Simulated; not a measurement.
Results of a calculation; reference values are marked as such.
Q: Pu3+, 91 electrons, occupied as [Rn] 5f5 (the NIST ground configuration). Level of theory: Dirac Kohn-Sham, PBE, spin-unpolarised, spherical densities, finite nucleus; open shells fill j = l - 1/2 first; Fermi nuclear charge, rms radius 5.8948 fm (a radial shooting solver on a logarithmic mesh with Libxc functionals). Some entries of the table are withheld. Estimate them.

| orbital | occ. | eigenvalue (hartree) | <r^2> (bohr^2) |
|---|---|---|---|
| 1s1/2 | 2 | -4479.584 | 0.0002466 |
| 2s1/2 | 2 | -844.3018 | 0.003618 |
| 2p1/2 | 2 | -815.7568 | (1) |
| 2p3/2 | 4 | -659.1763 | (2) |
| 3s1/2 | 2 | -215.3065 | 0.02341 |
| 3p1/2 | 2 | -202.0863 | 0.02096 |
| 3p3/2 | 4 | -165.8061 | 0.02705 |
| 3d3/2 | 4 | -144.6573 | 0.02024 |
| 3d5/2 | 6 | -137.3825 | 0.02186 |
| 4s1/2 | 2 | -56.23233 | 0.1081 |
| 4p1/2 | 2 | -50.19054 | (3) |
| 4p3/2 | 4 | -40.62903 | (4) |
| 4d3/2 | 4 | -30.95784 | 0.1330 |
| 4d5/2 | 6 | -29.21061 | 0.1415 |
| 4f5/2 | 6 | -16.48833 | 0.1335 |
| 4f7/2 | 8 | -16.02449 | 0.1376 |
| 5s1/2 | 2 | -13.30845 | 0.4584 |
| 5p1/2 | 2 | -10.91678 | 0.4952 |
| 5p3/2 | 4 | -8.59508 | 0.6200 |
| 5d3/2 | 4 | -5.07429 | 0.7767 |
| 5d5/2 | 6 | -4.72814 | 0.8299 |
| 6s1/2 | 2 | (5) | 2.201 |
| 6p1/2 | 2 | -2.03848 | (6) |
| 6p3/2 | 4 | -1.65000 | (7) |
| 5f5/2 | 5 | (8) | 2.000 |
| 5f7/2 | 0 | (9) | 2.109 |

A: 
(1) 2p1/2 <r^2> (bohr^2): 0.002477
(2) 2p3/2 <r^2> (bohr^2): 0.003639
(3) 4p1/2 <r^2> (bohr^2): 0.1074
(4) 4p3/2 <r^2> (bohr^2): 0.1344
(5) 6s1/2 eigenvalue (hartree): -2.74303
(6) 6p1/2 <r^2> (bohr^2): 2.720
(7) 6p3/2 <r^2> (bohr^2): 3.544
(8) 5f5/2 eigenvalue (hartree): -1.04616
(9) 5f7/2 eigenvalue (hartree): -1.00475

Time and hardware: the run behind this needed 0.26 s of wall time on one thread (processor not recorded).
